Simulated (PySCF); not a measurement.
Species: `[Au][S]c1ccc([S][Au])s1` (Au–S–C–S torsion 72°, S–C–S–Au torsion 72°), charge 0, multiplicity 1, gas phase. Level: PBE-D3(BJ)/def2-SVP // r2SCAN-D4/def2-SVP (PySCF). The multiplicity was assumed; other spin states weren't computed. def2 core potentials replace the inner electrons of Au. 1 Ha = 27.2114 eV.

```json
[
 {"state (all at the geometry of the parent)": "parent, N electrons", "total energy (Ha)": "-1618.61642"},
 {"state (all at the geometry of the parent)": "N − 1 electrons", "total energy (Ha)": "-1618.34123"},
 {"state (all at the geometry of the parent)": "N + 1 electrons", "total energy (Ha)": "-1618.70262"}
]
```

The lowest singlet excitation (Tamm–Dancoff, same level and geometry) is 1.58 eV; the HOMO lies at -5.44 eV against the vacuum level. Excitations are Tamm–Dancoff values on a coarser integration grid. The basis has no diffuse functions, so Rydberg states are missing or too high.

Problem. Work out the vertical ionisation energy, the vertical electron affinity and the fundamental gap. How much is the lowest singlet exciton bound, and how far is −ε(HOMO) from the ionisation energy?

Solution. IE = E(N − 1) − E(N) = 0.27519 Ha = 7.49 eV. EA = E(N) − E(N + 1) = 0.08620 Ha = 2.35 eV. Both are measured against an electron at rest far away. Fundamental gap IE − EA = 5.14 eV. The basis has no diffuse functions, which puts the anion too high, so the affinity is too small and the gap too large. Exciton binding = fundamental gap − S1 = 5.14 − 1.58 = 3.56 eV for the lone molecule; screening in a film lowers it. IE − (−ε(HOMO)) = 7.49 − 5.44 = 2.05 eV, which is zero for the exact functional.
